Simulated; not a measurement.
`Cl[SiH2]CI` and `Cl[SiH2]C[SiH2]Cl` differ in one atom or group.

PBE0-D4/def2-TZVP geometries, multiplicity 1. Each molecule was computed in one conformer, which needn't be the lowest.

Elements past krypton have def2 core potentials.

| property | `Cl[SiH2]CI` |
| --- | --- |
| size of the dipole moment (PBE/def2-TZVPP) / D | 1.86 |
| HOMO energy (B3LYP/def2-TZVPP) / eV | -7.17 |
| HOMO energy (PBE/def2-TZVPP) / eV | -6.27 |
| HOMO–LUMO gap (PBE/def2-TZVPP) / eV | 4.14 |
| HOMO–LUMO gap (B3LYP/def2-TZVPP) / eV | 5.71 |
| HOMO energy (ωB97M-V/def2-TZVPP) / eV | -9.57 |

Q: Give the same properties after the change, and the shifts. (Best estimate.)

A: The calculation gave: 
```csv
property,`Cl[SiH2]C[SiH2]Cl`,shift
size of the dipole moment (PBE/def2-TZVPP) / D,0.50,-1.36
HOMO energy (B3LYP/def2-TZVPP) / eV,-8.45,-1.28
HOMO energy (PBE/def2-TZVPP) / eV,-7.39,-1.12
HOMO–LUMO gap (PBE/def2-TZVPP) / eV,5.91,1.77
HOMO–LUMO gap (B3LYP/def2-TZVPP) / eV,7.66,1.95
HOMO energy (ωB97M-V/def2-TZVPP) / eV,-10.89,-1.32
```

With PBE0 the HOMO falls by 1.30 eV and the LUMO rises by 0.63 eV, so the gap widens by about 1.93 eV. PBE moves the HOMO by -1.12 eV and ωB97M-V by -1.32 eV. Dipoles are sizes alone; their direction can turn.

B3LYP here is the variant with VWN-RPA as its local correlation; programs differ in this.

Spin–orbit coupling is left out; it splits and shifts lone-pair levels of the heavy atoms by tenths of an eV.

Positive LUMOs are unbound, so they and the gaps depend on the basis.

Wall-clock times of runs on species here (8 to 11 atoms): PBE0-D4/def2-TZVPP single point (2 runs), 2.1 to 13 s each on 2 to 4 threads; PBE0-D4/def2-TZVP vibrational analysis, 90 s on one NVIDIA H100 GPU, with 2 threads. The processor was Intel Xeon Platinum 8488C (where recorded). Some hosts and some GPUs were shared with other jobs. The program was a development build.
